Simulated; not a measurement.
Polarisability of the curium ion Cm+, [Rn] 5f7 7s2, at imaginary frequency. Calculated with a radial shooting solver on a logarithmic mesh with Libxc functionals: scalar-relativistic Kohn-Sham, LDA (Slater exchange, VWN5 correlation), spin-polarised, spherical densities, finite nucleus; open shells are filled with parallel spins first (spin-orbit coupling, left out, can overturn this in heavy ions); Fermi nuclear charge, rms radius 5.8153 fm. Response by self-consistent Sternheimer equations with the Hartree and adiabatic LDA kernel, the relativistic mass of each level held fixed and spin-orbit coupling left out.

| w (hartree) | alpha1(iw) (bohr^3) |
|---|---|
| 0.00266 | 63.42 |
| 0.0143 | 63.14 |
| 0.0360 | 61.67 |
| 0.0697 | 57.38 |
| 0.118 | 49.02 |
| 0.186 | 37.62 |
| 0.280 | 26.33 |
| 0.413 | 17.57 |
| 0.605 | 11.61 |
| 0.892 | 7.649 |
| 1.35 | 4.857 |
| 2.12 | 2.816 |
| 3.59 | 1.396 |
| 6.94 | 0.5247 |
| 17.5 | 0.1167 |

Static values: alpha1 = 63.43 bohr^3 (9.399 angstrom^3; uncoupled 115.0). C6 = 750.1, triple-dipole C9 = 32860 atomic units. One-pole (London) frequency 4 C6 / (3 alpha1^2) = 0.249 hartree, against 0.385 for minus the highest occupied eigenvalue.

Run time: the calculation behind this took 5 s on one thread (processor not recorded).
